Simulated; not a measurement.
Cf I, 98 electrons, occupied as [Rn] 5f10 7s2 (the NIST ground configuration).

All-electron calculation, scalar-relativistic Kohn-Sham, PBE, spin-unpolarised, spherical densities, point nucleus. Program: a radial shooting solver on a logarithmic mesh with Libxc functionals.

Energy parts (eV):
total: -896499.44
kinetic: 1088978.85
electron-nucleus: -2301559.30
Hartree: 330510.85
exchange-correlation: -14429.85

Orbitals (lengths in bohr, moments of r in powers of bohr; r(max) is where P^2 peaks; r(90%) holds 90 % of the orbital's charge):
orbital  occ.  eigenvalue (eV)  r(90%)    r(max)
1s          2        -135836.3  0.0231  0.007183
2s          2        -26031.10  0.0814   0.04361
2p          6        -21065.95  0.0809   0.03807
3s          2        -6702.282   0.197    0.1240
3p          6        -5345.848   0.210    0.1286
3d         10        -4291.976   0.198    0.1055
4s          2        -1768.648   0.412    0.2754
4p          6        -1327.331   0.453    0.2978
4d         10        -926.0659   0.479    0.3003
4f         14        -515.1089   0.485    0.2577
5s          2        -402.4815   0.829    0.5629
5p          6        -262.1965   0.947    0.6296
5d         10        -126.4380    1.12    0.7037
5f         10          -4.0649    1.96    0.8708
6s          2         -56.2965    1.85     1.185
6p          6         -24.1403    2.42     1.445
6d          0          -0.7600    6.89     2.426
7s          2          -3.9722    5.86     3.287
7p          0          -0.8710    9.78     5.095

The highest occupied level is 7s at -3.972 eV. The density falls to 0.001 e/bohr^3 at r = 5.07 bohr. For comparison, the ionisation energy in NIST's Atomic Spectra Database is 6.282 eV (measured). In exact Kohn-Sham theory the highest level is minus the ionisation energy, but local and semilocal functionals leave it too shallow, through self-interaction and a potential that decays too fast; potentials with the right tail come closer.

Beside tabulated values, note that spin-unpolarised runs miss the spin-polarisation part of the exchange energy of open shells, and scalar-relativistic runs lack spin-orbit coupling.

Run time: the calculation behind this took 0.29 s (wall time) on one thread (processor not recorded).
